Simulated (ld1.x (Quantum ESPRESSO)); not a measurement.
## Building the ultrasoft potential for Pa (PBEsol, scalar-relativistic).

| Quantity | Value |
| --- | --- |
| Element | protactinium |
| Generator | ld1.x (Quantum ESPRESSO) 7.5 |
| Type | ultrasoft |
| Functional | PBEsol |
| Relativity | scalar-relativistic |
| Frozen core | [Xe] 4f14 5d10 |
| Valence charge | 13 |
| Reference configuration | 5f2 6s2 6p6 6d1 7s2 7p0 |
| Partial waves | 6s (bound): rcut 1.90, rcutus 2.05 bohr; 7s (bound): rcut 1.90, rcutus 2.05 bohr; 6p (bound): rcut 2.55, rcutus 3.30 bohr; 7p (bound, empty): rcut 2.55, rcutus 3.30 bohr; 6d (bound): rcut 3.15, rcutus 4.20 bohr; 6d channel at 0.2 Ry: rcut 3.15, rcutus 4.20 bohr; 5f (bound): rcut 1.65, rcutus 1.85 bohr; 5f channel at 4.75 Ry: rcut 1.65, rcutus 1.85 bohr |
| Local potential | all-electron potential smoothed inside 1.80 bohr (lloc = -1) |
| Core correction | Bessel-smoothed model core, default radius (core density twice the valence density) |
| Augmentation charge | PSQ, radius 1.50 bohr |

All-electron outer shells of the reference configuration (PBEsol, scalar-relativistic, ld1.x):

```
shell  level (eV)  outermost node (bohr)  outermost maximum (bohr)
   5p     -196.84                   0.41                      0.71
   5d      -93.07                   0.43                      0.82
   6s      -45.73                   0.80                      1.39
   6p      -22.42                   0.91                      1.65
   7s       -4.19                   1.79                      3.54
   6d       -2.39                   1.10                      2.46
   5f       -2.37                   0.45                      1.11
   7p       -1.14                   2.27                      4.96
```

What the tests gave:

```json
{
  "Configuration tests": "test run stopped at test 3 of 7 (negative rho)",
  "Lowest eigenvalue of the overlap operator": "-0.33 (p channel); it is negative, so in a basis up to 400 Ry S is not positive definite and the file is unfit for use",
  "Density cutoff estimated by the generator": "256 Ry"
}
```

The ghost test of this file was not conclusive. Its overlap operator is not positive definite in a basis up to 400 Ry (lowest eigenvalue p -0.33, d -0.11), so the file is unfit for use: the generalised eigenproblem breaks down once the basis is large enough, and its test numbers describe a broken file.

Generation and tests took about 2.8 s on one core of a shared server CPU.
